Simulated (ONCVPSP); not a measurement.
# curium (Cm): excitation energies, all-electron against ONCV

```
Element                 : Cm (Z = 96)
Generator               : ONCVPSP 4.0.1
Type                    : optimised norm-conserving Vanderbilt (ONCV)
Functional              : PBE
Relativity              : scalar-relativistic
Frozen core             : [Xe] 4f14 5d10
Valence charge          : 18
Reference configuration : 5f7 6s2 6p6 6d1 7s1.75 (charge +0.25)
Partial waves           : 6s+7s: rc 2.15 bohr, ncon 3, nbas 6, qcut 5.1 1/bohr, 3 projectors, debl 2.8 Ha; 6p: rc 1.60 bohr, ncon 4, nbas 8, qcut 6.2 1/bohr, 1 projector; 6d: rc 3.75 bohr, ncon 4, nbas 7, qcut 3.8 1/bohr, 2 projectors, debl 2.4 Ha; 5f: rc 1.60 bohr, ncon 4, nbas 9, qcut 10.6 1/bohr, 1 projector
Local potential         : polynomial inside 1.05 bohr (lpopt 5, dvloc0 2 Ha)
Core correction         : polynomial model core, fcfact 0.6
```

Energies are relative to the spin-unpolarised reference configuration 5f7 6s2 6p6 6d1 7s1.75; without spin polarisation the order of configurations can differ from experiment.

**Question.** Give the all-electron excitation energy and the error of the potential for: 5f7 6s2 6p6 6d1 7s2; 5f7 6s2 6p6 6d1 7s1; 5f7 6s2 6p6 6d1 7s0; 5f8 6s2 6p6 6d0 7s1.

**Answer.**

```json
{"valence configuration": "5f7 6s2 6p6 6d1 7s2", "charge": "0", "ΔE all-electron (eV)": "-1.288", "error AE − PS (meV)": "+0.7"}
{"valence configuration": "5f7 6s2 6p6 6d1 7s1", "charge": "+1", "ΔE all-electron (eV)": "5.854", "error AE − PS (meV)": "-4.2"}
{"valence configuration": "5f7 6s2 6p6 6d1 7s0", "charge": "+2", "ΔE all-electron (eV)": "18.686", "error AE − PS (meV)": "-18"}
{"valence configuration": "5f8 6s2 6p6 6d0 7s1", "charge": "+1", "ΔE all-electron (eV)": "1.724", "error AE − PS (meV)": "-103"}
```

Levels in the configuration 5f8 6s2 6p6 6d0 7s1:

| level | all-electron (eV) | pseudo (eV) |
| --- | --- | --- |
| 5f | -9.465 | -9.407 |
| 6s | -59.091 | -58.825 |
| 6p | -29.761 | -29.780 |
| 7s | -9.140 | -9.125 |

Note: ghosts flagged at negative energy: s at -136.9 eV, p at -152.5 eV, d at -608.5 eV; no localised positive-energy state flagged. A true bound ghost makes a file unfit for plane-wave use.

The ONCVPSP run behind this took 7.7 s on one thread (processor not recorded).
